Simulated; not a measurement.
All-electron atom: Th+ in [Rn] 6d1 7s2. All-electron calculation, scalar-relativistic Kohn-Sham, PBE, spin-unpolarised, spherical densities, finite nucleus; Fermi nuclear charge, rms radius 5.7848 fm. Program: a radial shooting solver on a logarithmic mesh with Libxc functionals.

Unscreened Slater integrals over Kohn-Sham orbitals (hartree). Empty in this configuration: 7p.

integral      value
F0(6d,6d)   0.31716
F2(6d,6d)   0.16794
F4(6d,6d)   0.11187
F0(6d,7s)   0.26821
G2(6d,7s)  0.099551
F0(6d,6p)   0.37153
F2(6d,6p)   0.17385
G1(6d,6p)   0.18443
G3(6d,6p)   0.11608
F0(6d,6s)   0.38653
G2(6d,6s)  0.089876
F0(6d,7p)   0.21954
F2(6d,7p)  0.087673
G1(6d,7p)  0.052994
G3(6d,7p)  0.040319
F0(7s,7s)   0.24217
F0(7s,6p)   0.29347
G1(7s,6p)  0.030118
F0(7s,6s)   0.30064
G0(7s,6s)  0.013407
F0(7s,7p)   0.20678
G1(7s,7p)   0.11818
F0(6p,6p)   0.48331
F2(6p,6p)   0.26477
F0(6p,6s)   0.52543
G1(6p,6s)   0.33028
F0(6p,7p)   0.23252
F2(6p,7p)  0.059076
G0(6p,7p)  0.010237
G2(6p,7p)  0.014347
F0(6s,6s)   0.58679
F0(6s,7p)   0.23673
G1(6s,7p)  0.018415
F0(7p,7p)   0.18591
F2(7p,7p)   0.10266

Derived for the open shells (J is the average intra-shell exchange parameter used in DFT+U). 6d: Racah B = F2/49 - 5 F4/441 = 0.002159 hartree, C = 35 F4/441 = 0.008878 hartree, C/B = 4.11, F4/F2 = 0.666, J = (F2 + F4)/14 = 0.01999 hartree.

Run time: the run behind this took 0.18 s of wall time on one thread (processor not recorded).
